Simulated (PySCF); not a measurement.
## What settings do to a single point of [Yb(C6H6)]3+

The sound run of [Yb(C6H6)]3+ (singlet in the valence; each metal's 4f electrons, 13 of them, lie in its core potential, out of spins and levels) uses PySCF 2.14.0, RKS PBE0, Yb lcecp-1-SVP with ECP59, C def2-SVP, H def2-SVP; non-relativistic Hamiltonian with scalar-relativistic core potentials where named; density fitting; no spin-orbit coupling, grid (50, 194), threshold 1e-8 Eh and 55 cycles, at the relaxed geometry:

```xyz
13

Yb    0.0000    0.0000   -0.7648
C     1.4181    0.0000    1.4593
C     0.7091    1.2281    1.4593
C    -0.7091    1.2281    1.4593
C    -1.4181    0.0000    1.4593
C    -0.7091   -1.2281    1.4593
C     0.7091   -1.2281    1.4593
H     2.5195    0.0000    1.4872
H     1.2597    2.1819    1.4872
H    -1.2597    2.1819    1.4872
H    -2.5195    0.0000    1.4872
H    -1.2597   -2.1819    1.4872
H     1.2597   -2.1819    1.4872
```

There Yb1 has a Mulliken charge of 1.81 e and the dipole about the centre of mass is 1.80 D. Each run below changes one thing and starts from free metal ions and neutral atoms unless it says otherwise; with 55 cycles, smearing, a level shift and second-order steps follow where DIIS fails, and their cycles count. Energy shifts count from the sound run. On f atoms grids over 110 angular points are at least (60, 302).

```json
{"change": "all coordinates × 0.94", "outcome": "converged", "cycles": "9", "energy shift (eV)": "1.87", "largest force component (eV/Å)": "2.74", "charge on Yb1 (e)": "1.73", "dipole about the centre of mass (D)": "1.64"}
{"change": "C3 put 0.8 Å from Yb1, limit 83 cycles", "outcome": "converged", "cycles": "14", "energy shift (eV)": "133.55", "largest force component (eV/Å)": "483.31", "charge on Yb1 (e)": "2.56", "dipole about the centre of mass (D)": "10.54"}
```

(1) One further run converged with energy shift (eV) 22.68, largest force component (eV/Å) 2.73, charge on Yb1 (e) 1.33, dipole about the centre of mass (D) 8.54. Which change was it?
A. start from a density of up to 30 smeared cycles (not counted)
B. spin (2S) set to 8, limit 70 cycles
C. grid (40, 110)

(2) And the other changes listed?

Unsound on purpose, so not properties of the compound: C3 put 0.8 Å from Yb1, limit 83 cycles; spin (2S) set to 8, limit 70 cycles.

Forces carry noise of the integration grid, about 0.01 to 0.03 eV/Å.

An lcecp potential fixes the number of 4f electrons, so in runs with it no electron can move into or out of that shell.

## Answers

(1) B.

(2) 
| change | outcome | cycles | energy shift (eV) | largest force component (eV/Å) | charge on Yb1 (e) | dipole about the centre of mass (D) |
| --- | --- | --- | --- | --- | --- | --- |
| grid (40, 110) | converged | 10 | 0.0080 | 0.02 | 1.81 | 1.80 |
| start from a density of up to 30 smeared cycles (not counted) | converged | 7 | 0.0000 | 0.00 | 1.81 | 1.80 |

Timing: 7 timed runs behind this (inputs of 13 atoms) needed 11 to 84 s of wall time each (median 15 s), on 4 threads of AMD EPYC 7571. The hosts were shared with other jobs, which can slow a run.
